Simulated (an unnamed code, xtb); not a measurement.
One start relaxed at several levels (xtb for GFN2-xTB, else the unnamed code in def2-TZVP; correlated levels with the program's default frozen cores; the unnamed code runs restricted): [SiH2F]+, start shape: T-shaped, trans H/H.

```xyz
4

Si     0.0224    -0.3127     0.2871
H      0.4666     0.6288     1.2781
H     -0.4218    -1.2543    -0.7040
F     -0.0673     0.9383    -0.8612
```
Charge +1, spin multiplicity 1.

Bonds are judged by distance (1.2 times the sum of covalent radii, 1.32 for bridging hydrogen, 1.5 where pieces are held stiffly; atoms across a flat four-ring of two O, N, S or halogen bridges, and doubly bridged s-block atoms, are not joined).

```json
[
 {"level": "GFN2-xTB", "first stationary point": "minimum", "lowering from it (kcal/mol)": "0.0", "final structure": "same bonds, planar with angles of 112°, 112° and 136°", "point group": "C2v", "F–Si bonds (Å)": "1.565", "Si–H bonds (Å)": "1.451", "lowest mode (cm⁻¹)": "459", "rough cost (core-s, shared machine)": "-"},
 {"level": "HF", "first stationary point": "minimum", "lowering from it (kcal/mol)": "0.0", "final structure": "same bonds, trigonal planar", "point group": "C2v", "F–Si bonds (Å)": "1.514", "Si–H bonds (Å)": "1.450", "lowest mode (cm⁻¹)": "737", "rough cost (core-s, shared machine)": "9"},
 {"level": "MP2", "first stationary point": "minimum", "lowering from it (kcal/mol)": "0.0", "final structure": "same bonds, trigonal planar", "point group": "C2v", "F–Si bonds (Å)": "1.540", "Si–H bonds (Å)": "1.457", "lowest mode (cm⁻¹)": "691", "rough cost (core-s, shared machine)": "20"},
 {"level": "CCSD(T)", "first stationary point": "minimum", "lowering from it (kcal/mol)": "0.0", "final structure": "same bonds, trigonal planar", "point group": "C2v", "F–Si bonds (Å)": "1.538", "Si–H bonds (Å)": "1.462", "lowest mode (cm⁻¹)": "684", "rough cost (core-s, shared machine)": "200"}
]
```
